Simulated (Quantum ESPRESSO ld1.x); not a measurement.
Q: All-electron atom: U+ in [Rn] 5f3 7s2. Method: scalar-relativistic Kohn-Sham, LDA (Slater exchange, Perdew-Zunger correlation), spin-polarised, spherical densities, point nucleus; open shells are filled with parallel spins first; computed with ld1.x of Quantum ESPRESSO 7.5. Some entries of the table are withheld. Estimate them.

| orbital | occ. | eigenvalue (eV) | <r> (bohr) |
|---|---|---|---|
| 1s down | 1 | -116032 | 0.01364 |
| 1s up | 1 | -116032 | 0.01364 |
| 2s up | 1 | -21702.2 | 0.05730 |
| 2s down | 1 | -21702.2 | 0.05730 |
| 2p up | 3 | -18025.8 | 0.05341 |
| 2p down | 3 | -18025.8 | 0.05341 |
| 3s up | 1 | -5484.60 | 0.1479 |
| 3s down | 1 | -5484.36 | 0.1479 |
| 3p up | 3 | -4464.77 | 0.1522 |
| 3p down | 3 | -4464.51 | 0.1522 |
| 3d up | 5 | -3581.84 | 0.1384 |
| 3d down | 5 | -3581.64 | 0.1384 |
| 4s up | 1 | -1402.26 | 0.3203 |
| 4s down | 1 | -1402.07 | 0.3203 |
| 4p up | 3 | -1069.25 | 0.3452 |
| 4p down | 3 | -1069.07 | 0.3452 |
| 4d up | 5 | -735.003 | 0.3582 |
| 4d down | 5 | -734.815 | 0.3582 |
| 4f up | 7 | -380.481 | 0.3547 |
| 4f down | 7 | -380.215 | 0.3546 |
| 5s up | 1 | -318.085 | 0.6668 |
| 5s down | 1 | -317.216 | 0.6661 |
| 5p up | 3 | -214.997 | 0.7517 |
| 5p down | 3 | -213.874 | 0.7506 |
| 5d up | 5 | -106.983 | 0.8844 |
| 5d down | 5 | -105.590 | 0.8829 |
| 6s up | 1 | -56.1866 | 1.465 |
| 6s down | 1 | -54.6980 | 1.470 |
| 6p up | 3 | (1) | 1.801 |
| 6p down | 3 | (2) | 1.817 |
| 5f up | 3 | -11.4451 | (3) |
| 7s up | 1 | -10.2688 | (4) |
| 5f down | 0 | -10.0279 | (5) |
| 7s down | 1 | -10.0077 | (6) |

A: 
(1) 6p up eigenvalue (eV): -31.2228
(2) 6p down eigenvalue (eV): -30.0495
(3) 5f up <r> (bohr): 1.447
(4) 7s up <r> (bohr): 3.639
(5) 5f down <r> (bohr): 1.480
(6) 7s down <r> (bohr): 3.693

Time and hardware: the calculation behind this took 0.99 s on one thread (processor not recorded).
